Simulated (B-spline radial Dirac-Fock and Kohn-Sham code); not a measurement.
## X-ray scattering factor of Sb⁺

System: the Sb⁺ ion, 1s2 2s2 2p6 3s2 3p6 3d10 4s2 4p6 4d10 5s2 5p2.

Calculated with an atomic code on a B-spline grid, using configuration-average Dirac-Fock orbitals. f₀ is the Fourier transform of the spherical electron density, S the Waller-Hartree incoherent function, and s = sin θ/λ. The electron scattering factor follows from the Mott-Bethe formula f_e = 0.023934 Å⁻¹·(Z − f₀)/s².

| s (Å⁻¹) | f₀ | S | f_e (Å) |
| --- | --- | --- | --- |
| 0 | 50.000 | 0.000 | – |
| 0.04 | 49.442 | 0.668 | 23.313 |
| 0.05 | 49.139 | 1.016 | 17.814 |
| 0.07 | 48.372 | 1.858 | 12.838 |
| 0.09 | 47.427 | 2.821 | 10.557 |
| 0.11 | 46.355 | 3.832 | 9.187 |
| 0.14 | 44.609 | 5.329 | 7.804 |
| 0.18 | 42.202 | 7.180 | 6.499 |
| 0.23 | 39.279 | 9.241 | 5.303 |
| 0.3 | 35.502 | 11.796 | 4.121 |
| 0.38 | 31.636 | 14.432 | 3.209 |
| 0.48 | 27.503 | 17.427 | 2.441 |
| 0.61 | 23.369 | 20.963 | 1.777 |
| 0.78 | 19.753 | 25.010 | 1.229 |
| 0.99 | 16.818 | 28.844 | 0.835 |
| 1.26 | 13.781 | 32.276 | 0.561 |
| 1.61 | 10.343 | 35.535 | 0.375 |
| 2.05 | 7.389 | 38.630 | 0.248 |
| 2.61 | 5.595 | 41.450 | 0.160 |
| 3.32 | 4.519 | 43.874 | 0.101 |
| 4.23 | 3.407 | 45.870 | 0.064 |
| 5.39 | 2.295 | 47.320 | 0.040 |
| 6.87 | 1.547 | 48.254 | 0.025 |

f₀ starts at the number of electrons, 50, and has fallen to half at s ≈ 0.56 Å⁻¹. The sum of ⟨r²⟩ over the electrons is 48.56 bohr². For an ion f_e diverges as s goes to zero, because of the net charge.
